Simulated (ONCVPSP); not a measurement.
Scattering properties, ONCV potential for U

```json
{"Element": "U", "Generator": "ONCVPSP 4.0.1", "Type": "optimised norm-conserving Vanderbilt (ONCV)", "Functional": "LDA (Perdew-Zunger)", "Relativity": "scalar-relativistic", "Frozen core": "[Xe] 4f14 5d10", "Valence charge": "14", "Reference configuration": "5f3 6s2 6p6 6d1 (charge +2)", "Partial waves": "6s: rc 2.30 bohr, ncon 4, nbas 8, qcut 5.5 1/bohr, 3 projectors, debl 0.8 Ha; 6p: rc 1.85 bohr, ncon 3, nbas 7, qcut 5.3 1/bohr, 2 projectors, debl 0.8 Ha; 6d: rc 4.00 bohr, ncon 4, nbas 9, qcut 4.6 1/bohr, 3 projectors, debl 1.8 Ha; 5f: rc 1.40 bohr, ncon 3, nbas 7, qcut 7.5 1/bohr, local", "Local potential": "the f channel", "Core correction": "Teter function fitted to the true core (icmod 2), fcfact 0.2"}
```

In the s channel the program set the typed energies aside and used -2.252, 0.050, 0.850 Ha. In the p channel the program set the typed energies aside and used -1.341, 0.250 Ha.

The phase is arctan(r·R′/R) of the radial function R(r), unwrapped; energies in Ha, scanned from -4 to 5 Ha. A pole is an energy at which the radial function vanishes at the test radius. The pseudo phase is shifted by a multiple of π to meet the all-electron one at the reference energy, and phase errors are pseudo minus all-electron; the curves can meet again beyond the range given. Levels narrower than the energy grid can be missing from the lists of poles.

Problem. For each channel, where are the poles, and over which energies does the pseudopotential scatter like the atom?

Solution.

| channel | radius (bohr) | reference energy (Ha) | poles, all-electron | poles, pseudo | unbroken range about the reference energy with phases within 0.05 rad | phase error 1 Ha above the reference energy (rad) |
| --- | --- | --- | --- | --- | --- | --- |
| s | 2.33 | -2.25 | -2.00, 3.20 | -2.00, 3.16, 3.27 | below 3.2 | -0.000 |
| p | 1.88 | -1.34 | 0.58 | 0.58, 2.28 | below 2.1 | -0.000 |
| d | 4.07 | -0.53 | -0.42, 1.01, 3.28 | -0.42, 1.01, 3.28 | below 4.3 | -0.000 |
| f | 1.42 | -0.61 | 1.30 | 1.64 | -1.5 to 1.9 | +0.014 |

Note: no bound ghost flagged; GHOST(+) flagged for p at 63.2 eV, s at 88.3 eV, d at 135.7 eV.

Phases in the f channel:

```json
{"E (Ha)": "-3.98", "all-electron": "1.153", "pseudo": "1.183"}
{"E (Ha)": "-3.74", "all-electron": "1.126", "pseudo": "1.157"}
{"E (Ha)": "-3.50", "all-electron": "1.092", "pseudo": "1.126"}
{"E (Ha)": "-3.26", "all-electron": "1.052", "pseudo": "1.089"}
{"E (Ha)": "-3.02", "all-electron": "1.001", "pseudo": "1.042"}
{"E (Ha)": "-2.78", "all-electron": "0.937", "pseudo": "0.982"}
{"E (Ha)": "-2.54", "all-electron": "0.852", "pseudo": "0.903"}
{"E (Ha)": "-2.30", "all-electron": "0.739", "pseudo": "0.795"}
{"E (Ha)": "-2.06", "all-electron": "0.581", "pseudo": "0.643"}
{"E (Ha)": "-1.82", "all-electron": "0.359", "pseudo": "0.424"}
{"E (Ha)": "-1.58", "all-electron": "0.064", "pseudo": "0.121"}
{"E (Ha)": "-1.34", "all-electron": "-0.281", "pseudo": "-0.244"}
{"E (Ha)": "-1.10", "all-electron": "-0.605", "pseudo": "-0.591"}
{"E (Ha)": "-0.86", "all-electron": "-0.861", "pseudo": "-0.858"}
{"E (Ha)": "-0.62", "all-electron": "-1.046", "pseudo": "-1.046"}
{"E (Ha)": "-0.38", "all-electron": "-1.180", "pseudo": "-1.178"}
{"E (Ha)": "-0.14", "all-electron": "-1.278", "pseudo": "-1.274"}
{"E (Ha)": "0.10", "all-electron": "-1.353", "pseudo": "-1.345"}
{"E (Ha)": "0.34", "all-electron": "-1.413", "pseudo": "-1.400"}
{"E (Ha)": "0.58", "all-electron": "-1.462", "pseudo": "-1.444"}
{"E (Ha)": "0.82", "all-electron": "-1.503", "pseudo": "-1.481"}
{"E (Ha)": "1.06", "all-electron": "-1.539", "pseudo": "-1.512"}
{"E (Ha)": "1.30", "all-electron": "-1.571", "pseudo": "-1.538"}
{"E (Ha)": "1.54", "all-electron": "-1.600", "pseudo": "-1.562"}
{"E (Ha)": "1.78", "all-electron": "-1.628", "pseudo": "-1.583"}
{"E (Ha)": "2.02", "all-electron": "-1.654", "pseudo": "-1.602"}
{"E (Ha)": "2.26", "all-electron": "-1.681", "pseudo": "-1.620"}
{"E (Ha)": "2.50", "all-electron": "-1.707", "pseudo": "-1.637"}
{"E (Ha)": "2.74", "all-electron": "-1.735", "pseudo": "-1.653"}
{"E (Ha)": "2.98", "all-electron": "-1.764", "pseudo": "-1.669"}
{"E (Ha)": "3.22", "all-electron": "-1.796", "pseudo": "-1.684"}
{"E (Ha)": "3.46", "all-electron": "-1.831", "pseudo": "-1.700"}
{"E (Ha)": "3.70", "all-electron": "-1.872", "pseudo": "-1.716"}
{"E (Ha)": "3.94", "all-electron": "-1.919", "pseudo": "-1.732"}
{"E (Ha)": "4.18", "all-electron": "-1.977", "pseudo": "-1.749"}
{"E (Ha)": "4.42", "all-electron": "-2.049", "pseudo": "-1.767"}
{"E (Ha)": "4.66", "all-electron": "-2.141", "pseudo": "-1.787"}
{"E (Ha)": "4.90", "all-electron": "-2.264", "pseudo": "-1.808"}
```

The phases are scanned on a grid, which can step over a narrow ghost, so a range of agreement may be shorter than given.

The ONCVPSP run behind this needed 5 s of wall time on one thread (processor not recorded).
